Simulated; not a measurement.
One change: `F[SiH2]C(F)[SiH3]` becomes `F[CH]([SiH3])[GeH3]`.

PBE0-D4/def2-TZVP geometries, multiplicity 1. Each molecule was computed in one conformer, which needn't be the lowest.

Scalar relativity is left out up to krypton.

```json
{"property": "HOMO energy (PBE/def2-TZVPP) / eV", "`F[SiH2]C(F)[SiH3]`": "-7.10"}
{"property": "LUMO energy (PBE0/def2-TZVPP) / eV", "`F[SiH2]C(F)[SiH3]`": "-0.52"}
{"property": "HOMO energy (PBE0/def2-TZVPP) / eV", "`F[SiH2]C(F)[SiH3]`": "-8.53"}
{"property": "HOMO–LUMO gap (B3LYP/def2-TZVPP) / eV", "`F[SiH2]C(F)[SiH3]`": "7.57"}
{"property": "size of the dipole moment (ωB97M-V/def2-TZVPP) / D", "`F[SiH2]C(F)[SiH3]`": "0.44"}
{"property": "HOMO–LUMO gap (PBE0/def2-TZVPP) / eV", "`F[SiH2]C(F)[SiH3]`": "8.00"}
```

Task: What does the change do to each property? (Best estimate.)

Result: Computed: 
```csv
property,`F[CH]([SiH3])[GeH3]`,shift
HOMO energy (PBE/def2-TZVPP) / eV,-6.85,0.25
LUMO energy (PBE0/def2-TZVPP) / eV,0.20,0.72
HOMO energy (PBE0/def2-TZVPP) / eV,-8.19,0.34
HOMO–LUMO gap (B3LYP/def2-TZVPP) / eV,7.95,0.38
size of the dipole moment (ωB97M-V/def2-TZVPP) / D,1.37,0.93
HOMO–LUMO gap (PBE0/def2-TZVPP) / eV,8.39,0.39
```

With PBE0 the HOMO rises by 0.34 eV and the LUMO rises by 0.72 eV, so the gap widens by about 0.38 eV. PBE moves the HOMO by 0.25 eV and ωB97M-V by 0.37 eV. Dipoles are sizes alone; their direction can turn.

B3LYP here is the variant with VWN-RPA as its local correlation; programs differ in this.

Positive LUMOs are unbound, so they and the gaps depend on the basis.

Wall times of runs on species here (11 atoms): PBE0-D4/def2-TZVPP single point (2 runs), 3.3 to 3.6 s each; wB97M-V/def2-TZVPP single point (2 runs), 14 s each; PBE0-D4/def2-TZVP relaxation (2 runs), 24 to 26 s each. They ran on 4 threads of Arm Neoverse V1. The hosts were shared, so the times are rough. The program was a development build.
